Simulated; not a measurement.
Input (RI-MP2/def2-QZVPPD): A basis named .json is the Basis Set Exchange file of that set.

Input:
```yaml
crystal:
  periodic: [false, false, false]
  atoms:
    - {symbol: Sb, position_ang: [0.00108767, 0.04563180, 0.00046138]}
    - {symbol: H, position_ang: [-1.24162337, -1.13465111, -0.01431337]}
    - {symbol: H, position_ang: [1.18615228, -1.19257051, -0.00921681]}
basis:
  gaussian:
    orbitals: def2-QZVPPD.json
    fitting: {mean_field: def2-universal-jkfit, correlation: def2-QZVPPD-RIFIT.json}
total_charge: 1
magnetization: {spin_polarized: false}
correlation: {method: mp2, electrons: outside_noble_gas}
```

End of the output:

```
integrals: 0.07 GiB planned
254 factors; integrals over basis functions are off by at most 3.0e0 eV
422 factors; integrals over basis functions are off by at most 8.4e-1 eV
mean field: 0.24 GiB planned
mean field evaluation 1: about -6533.1802 eV, gradient 1.0e1 eV
mean field evaluation 2: about -6533.5017 eV, gradient 3.9e0 eV
mean field evaluation 4: about -6533.5382 eV, gradient 2.5e-1 eV
mean field -6533.53863344 eV, -240.1031161875 hartree, gradient 1.1e-6 eV, S^2 0.000000; 0 other end points of the search recorded, 0 dependent functions left out; unrestricted orbitals would lower it
mean field evaluation 8: about -6533.5138 eV, gradient 2.0e0 eV
9 core orbitals not correlated
reference -6533.53863344 eV, -240.1031161875 hartree; 3, 3 occupied and 142, 142 virtual orbitals, 422 factors
second order -2.93063942 eV of doubles, -0.00000000 eV of singles
Total energy: -6536.46927286 eV, -240.2108151996 hartree
```
